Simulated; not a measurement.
The gradient vanishes at this geometry of S(SiH3)2.

```xyz
9

S     -0.0110     0.0000    -1.4659
Si     1.6310     0.0000    -0.0684
H      1.1002     0.0000     1.3300
H      2.4713    -1.2164    -0.2793
H      2.4713     1.2164    -0.2793
Si    -1.6223     0.0000    -0.0401
H     -2.8739     0.0000    -0.8539
H     -1.5833    -1.2154     0.8285
H     -1.5833     1.2154     0.8285
```
Charge 0, spin multiplicity 1.

Q: Minimum or saddle, according to PBE/def2-TZVP, restricted as run?

A: First-order saddle, 79i cm⁻¹. Vibrational wavenumbers (cm⁻¹): 79i, 128, 132, 471, 500, 586, 600, 603, 645, 871, 900, 903 (the lowest ones). The lowest imaginary mode moves mainly H4, H5, H3. Stepping along it and relaxing lowers the energy by 0.50 kcal/mol: the bonds are kept, in a shape that is bent, 98° (that point against this one: another conformation, H–Si–S–Si torsions 59/60/61/62/179° against 0/61/120/180°), and the point group is then C2v (minimum).
